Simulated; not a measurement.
`[AlH2][O][SiH2][AlH2]` + `C=C(F)SC` → `C=C(F)[SiH2][O][AlH2]` + `C[S][AlH2]`  (formal exchange of groups at the Si–Al bond)

Isolated molecules relaxed with PBE0-D4/def2-TZVP; ΔE leaves out vibrations. CCSD(T)/CBS adds triple-zeta CCSD(T) − MP2 to the extrapolated MP2 energy (def2 sets, frozen cores). Functionals use def2-TZVPP. B3LYP here is the variant with VWN-RPA as its local correlation; programs differ in this. Each species was taken in one conformer, which may not be the lowest. Close contacts that the SMILES don't draw, and that count in the energies: Al···F 2.08 Å in `C=C(F)[SiH2][O][AlH2]`.

CCSD(T)/CBS gives -181.0 kJ/mol.

Question: Another level gave -168.6 kJ/mol. Which?
A. B3LYP-D4/def2-TZVPP
B. PBE0/def2-TZVPP
C. PBE/def2-TZVPP
D. ωB97M-V/def2-TZVPP

Answer: A. B3LYP-D4 -168.6, ωB97M-V -182.5, PBE -150.6, PBE0 -157.9 kJ/mol.

Largest T1 diagnostic among the species: 0.013.

From PBE to PBE0 (25 % exact exchange), in def2-TZVPP and without D4, ΔE moves by −7.3 kJ/mol. In def2-TZVPP, CCSD(T) changes the Hartree–Fock value by −3.6 kJ/mol (the triples alone add −0.9 kJ/mol) and MP2 changes it by −8.3 kJ/mol. The D4 term adds −5.8 kJ/mol with B3LYP and −2.9 kJ/mol with PBE0; it sums over pairs of atoms, weighted by their polarisabilities, and B3LYP, whose exchange is more repulsive, gets the larger term.

CCSD(T)/CBS has its own doubt, a few kJ/mol and more with outer-core shells, so smaller differences from it don't rank the levels.

Wall-clock times of runs on species here (8 to 12 atoms): PBE0-D4/def2-TZVPP single point (4 runs), 1.8 to 4.7 s each on 2 to 4 threads; CCSD(T)/def2-TZVPP single point (4 runs), 3.2 s to 6.9 min each on 2 to 4 threads, plus one NVIDIA H100 GPU for one of the runs. They ran on various AMD EPYC, Arm Neoverse and Intel Xeon processors. The hosts and some GPUs were shared, so the times are rough. The program was a development build.
